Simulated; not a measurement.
C2H7AlF2O2, singlet, at a GFN2-xTB geometry (such geometries of metal compounds can be far from the true shape), atoms displaced at random by about 0.08 Å a coordinate; HF/STO-3G, gradient.

Here is a job for the program.
Input:
```yaml
crystal:
  periodic: [false, false, false]
  atoms:
    - {symbol: Al, position_ang: [0.02426388, 0.86746987, 0.24233162]}
    - {symbol: F, position_ang: [1.75441869, 0.66993629, 0.18788431]}
    - {symbol: F, position_ang: [-0.57818963, 0.82367130, 1.91314843]}
    - {symbol: O, position_ang: [-0.61375348, 1.56389123, -1.06635305]}
    - {symbol: H, position_ang: [-1.01314015, 2.38815580, -1.26461110]}
    - {symbol: C, position_ang: [0.33438599, -1.49624103, -1.29075034]}
    - {symbol: O, position_ang: [-0.21250056, -0.90372001, -0.24217165]}
    - {symbol: C, position_ang: [-1.10856733, -1.86040443, 0.48841952]}
    - {symbol: H, position_ang: [-0.36333856, -1.72484291, -2.13295184]}
    - {symbol: H, position_ang: [1.02758323, -0.51257461, -1.78870803]}
    - {symbol: H, position_ang: [1.08777559, -2.39179828, -1.26077006]}
    - {symbol: H, position_ang: [-0.21202739, -2.82424483, 0.65125422]}
    - {symbol: H, position_ang: [-1.73527751, -2.37389841, -0.23751069]}
    - {symbol: H, position_ang: [-1.39841245, -1.47419375, 1.41330862]}
basis:
  gaussian:
    orbitals: STO-3G
hamiltonian:
  xc: hf
output: {forces: true}
```

The log (banner, timings and long lists left out):

```
Functional definition: HF
633 factors; integrals over basis functions are off by at most 3.2e-5 eV
mean field evaluation 1: about -17999.1003 eV, gradient 3.6e1 eV
mean field evaluation 2: about -17999.3461 eV, gradient 3.6e1 eV
mean field evaluation 4: about -18004.7944 eV, gradient 1.9e0 eV
mean field evaluation 8: about -18004.8107 eV, gradient 4.6e-5 eV
mean field -18004.81068736 eV, -661.6645886614 hartree, gradient 9.5e-6 eV, S^2 0.000000; 0 other end points of the search recorded, 0 dependent functions left out
the calculation of the forces begins
reference -18004.81068736 eV, -661.6645886614 hartree; 33, 33 occupied and 13, 13 virtual orbitals, 633 factors
Total energy: -18004.81068736 eV, -661.6645886614 hartree
Atom 0 at     0.024264     0.867470     0.242332 Å, force     3.618149    -0.768314     5.293916 eV/Å
Atom 1 at     1.754419     0.669936     0.187884 Å, force    -3.768272     0.832519     0.147677 eV/Å
Atom 2 at    -0.578190     0.823671     1.913148 Å, force     1.205275     0.175322    -4.590490 eV/Å
Atom 3 at    -0.613753     1.563891    -1.066353 Å, force     0.324369    -1.977428    -1.078867 eV/Å
Atom 4 at    -1.013140     2.388156    -1.264611 Å, force    -0.917362     2.202930     0.256856 eV/Å
Atom 5 at     0.334386    -1.496241    -1.290750 Å, force     7.852924     1.991444   -10.515275 eV/Å
Atom 6 at    -0.212501    -0.903720    -0.242172 Å, force    -5.240954    -0.429062     6.468441 eV/Å
Atom 7 at    -1.108567    -1.860404     0.488420 Å, force     9.204361    -5.562334    -3.066476 eV/Å
Atom 8 at    -0.363339    -1.724843    -2.132952 Å, force    -0.052034    -0.060132     1.152612 eV/Å
Atom 9 at     1.027583    -0.512575    -1.788708 Å, force    -2.682810    -4.747106     1.944727 eV/Å
Atom 10 at     1.087776    -2.391798    -1.260770 Å, force    -2.114756     2.091984     1.435090 eV/Å
Atom 11 at    -0.212027    -2.824245     0.651254 Å, force    -4.488219     4.236507     0.348489 eV/Å
Atom 12 at    -1.735278    -2.373898    -0.237511 Å, force    -1.458749     0.945477     0.342464 eV/Å
Atom 13 at    -1.398412    -1.474194     1.413309 Å, force    -1.481924     1.068192     1.860836 eV/Å
Dipole moment:    -0.540947    -0.733265    -0.327373 e Å
```
